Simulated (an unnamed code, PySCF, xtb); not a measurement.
Gas-phase reaction 2 R1 → P1, each structure at its B3LYP-D3(BJ)/def2-TZVP stationary point, reached from a drawn start (curvature not checked).
R1: H2O (SMILES O), charge 0, multiplicity 1.
P1, H4O2 (SMILES O.O) (charge 0, multiplicity 1):
```xyz
6

O     -1.0852    -0.2128     0.5708
H     -1.4644     0.6393     0.8129
H     -1.6875    -0.5912    -0.0794
O      1.4441     0.2792    -0.7526
H      0.6384     0.0674    -0.2543
H      2.1546    -0.1819    -0.2974
```

```
level                                  reaction energy (kcal/mol)  minus CCSD(T)/CBS(aug-cc-pVTZ, aug-cc-pVQZ)
-------------------------------------  --------------------------  -------------------------------------------
GFN1-xTB                                                    -4.79                                         0.23
PBE/def2-TZVPPD                                             -5.07                                        -0.05
PBE-D3(BJ)/def2-TZVPPD                                      -5.48                                        -0.47
BLYP/def2-TZVPPD                                            -4.13                                         0.89
revPBE/def2-TZVPPD                                          -3.45                                         1.57
B3LYP/def2-TZVPPD                                           -4.54                                         0.48
PBE0-D4/def2-TZVPPD                                         -5.29                                        -0.27
CAM-B3LYP/def2-TZVPPD                                       -5.25                                        -0.23
wB97X-V/def2-TZVPPD                                         -5.01                                         0.01
MP2/aug-cc-pVDZ                                             -5.25                                        -0.24
SCS-MP2/aug-cc-pVTZ                                         -4.73                                         0.28
CCSD(T)/aug-cc-pVDZ                                         -5.29                                        -0.27
CCSD(T)/aug-cc-pVTZ                                         -5.21                                        -0.19
CCSD(T)/CBS(aug-cc-pVTZ, aug-cc-pVQZ)                       -5.02                                         0.00
```

 The comparison column counts from a level with limits of its own.

P less R. No zero-point or thermal terms. One arrangement of each flexible species, with no search for the lowest. No counterpoise correction.

Frozen-core correlation throughout. CBS(a, b) extrapolates the correlation energy as X⁻³ and adds the Hartree–Fock energy of set b.

The values were computed with the unnamed code (Gaussian basis) for Hartree–Fock, density functionals and correlated methods; PySCF for the D3/D4 terms; xtb for the GFN methods. No computed number here is a measurement.

The unnamed code is a program for electronic structure.
